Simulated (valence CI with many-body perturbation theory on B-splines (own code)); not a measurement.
Which ion has this spectrum?

A relativistic CI+MBPT calculation for an atom or ion with 73 electrons gives these levels (cm⁻¹):

```
   J  Parity       E     g
 5/2    even       0  1.25
 5/2    even  218104  1.33
 7/2    even  246116  1.18
 3/2    even  249935  1.13
11/2    even  253320  1.10
 9/2    even  263932  1.14
 5/2    even  272223  1.13
 1/2    even  281647  1.73
 7/2    even  282162  1.06
 3/2    even  325193  0.81
 5/2    even  461413  1.34
 7/2    even  483570  1.21
11/2    even  488287  1.10
 9/2    even  491233  1.15
```

The energies are calculated, and their last digits are not significant.

Task: Which is it?
A. Rg38+
B. Hs35+
C. Sg33+
D. Mt36+

Result: B. Hs35+, ground level (5d3/2^4 5d5/2) J=5/2.

Cost: the run behind this took 12 min on one thread of Intel Xeon at 2.3 GHz. The host was shared, so the time is rough.
